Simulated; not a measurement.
Reactions of CH5NSiTe (`C=N[SiH2][TeH]`).

Gas-phase electronic energies from the program, PBE0-D4/def2-TZVP geometries. CCSD(T)/CBS is the MP2 limit (def2-TZVPP, def2-QZVPP) plus CCSD(T) − MP2 in def2-TZVPP, frozen cores. This one scheme is used for every species. Functionals use def2-TZVPP. Elements past krypton have def2 core potentials. For In, Te outer-core shells are correlated without core-valence functions, which leaves a few kJ/mol of doubt a bond. One conformer a species, not always the lowest.

| reaction | PBE0-D4 (eV) | CCSD(T)/CBS(def2) (eV) |
| --- | --- | --- |
| `C=N[SiH2][TeH]` + `OC(=S)S` → `OC(=S)[TeH]` + `C=N[SiH2]S` | 0.45 | 0.34 |
| `C=N[SiH2][TeH]` + H₂S → `S[SiH2][TeH]` + `C=N` | -0.16 | -0.12 |
| `C=N[SiH2][TeH]` + `N=C(N)O` → `N[SiH2][TeH]` + `C=NC(=N)O` | -0.02 | -0.09 |
| `C=N[SiH2][TeH]` + `[CH3][In]([F])[Cl]` → `C=N[SiH2]Cl` + `[CH3][In]([F])[TeH]` | -0.48 | -0.52 |
| `C=N[SiH2][TeH]` + `F[CH2][AlH][SiH3]` → `C=N[SiH2][AlH][SiH3]` + `FC[TeH]` | 0.85 | 0.91 |
| `C=N[SiH2][TeH]` + HCl → `C=N[SiH2]Cl` + H₂Te | -0.36 | -0.38 |
| `C=N[SiH2][TeH]` + `O[SiH3]` → `C=N[SiH2][SiH2]O` + H₂Te | 0.73 | 0.84 |

Largest T1 diagnostic: 0.017, for `OC(=S)S`.

Wall-clock times of runs on species here (2 to 13 atoms): PBE0-D4/def2-TZVPP single point (20 runs), 0.2 to 5 s each; PBE0-D4/def2-TZVP vibrational analysis (18 runs), 1.5 s to 3 min each. They ran on 2 to 4 threads of various Arm Neoverse and Intel Xeon processors (where recorded). Some hosts were shared with other jobs. The program was a development build.
